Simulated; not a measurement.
Pm18+, 43 electrons, occupied as [Ar] 3d10 4s2 4p5.75 4d7 5s0.25 (fractional occupations, a model configuration). Calculated with a radial shooting solver on a logarithmic mesh with Libxc functionals: Dirac Kohn-Sham, PBE, spin-unpolarised, spherical densities, finite nucleus; open shells fill j = l - 1/2 first; Fermi nuclear charge, rms radius 4.962 fm.

Unscreened Slater integrals over Kohn-Sham orbitals (eV). Large and small components are both included.

\begin{tabular}{lr}
integral & value \\ \hline
F0(5s1/2,5s1/2) & 22.623 \\
F0(5s1/2,4d5/2) & 26.927 \\
G2(5s1/2,4d5/2) & 3.2080 \\
F0(5s1/2,4d3/2) & 26.989 \\
G2(5s1/2,4d3/2) & 3.1433 \\
F0(5s1/2,4p3/2) & 27.115 \\
G1(5s1/2,4p3/2) & 2.6521 \\
F0(4d5/2,4d5/2) & 39.440 \\
F2(4d5/2,4d5/2) & 20.253 \\
F4(4d5/2,4d5/2) & 13.715 \\
F0(4d5/2,4d3/2) & 39.656 \\
F2(4d5/2,4d3/2) & 20.348 \\
G2(4d5/2,4d3/2) & 20.306 \\
G4(4d5/2,4d3/2) & 13.751 \\
F0(4d5/2,4p3/2) & 40.068 \\
F2(4d5/2,4p3/2) & 20.730 \\
G1(4d5/2,4p3/2) & 26.114 \\
G3(4d5/2,4p3/2) & 16.576 \\
F0(4d3/2,4d3/2) & 39.878 \\
F2(4d3/2,4d3/2) & 20.452 \\
F0(4d3/2,4p3/2) & 40.294 \\
F2(4d3/2,4p3/2) & 20.835 \\
G1(4d3/2,4p3/2) & 26.155 \\
G3(4d3/2,4p3/2) & 16.622 \\
F0(4p3/2,4p3/2) & 40.795 \\
F2(4p3/2,4p3/2) & 21.451 \\
\end{tabular}

Run time: the run behind this took 0.1 s of wall time on one thread of Arm Neoverse V2. The host was shared with other jobs.
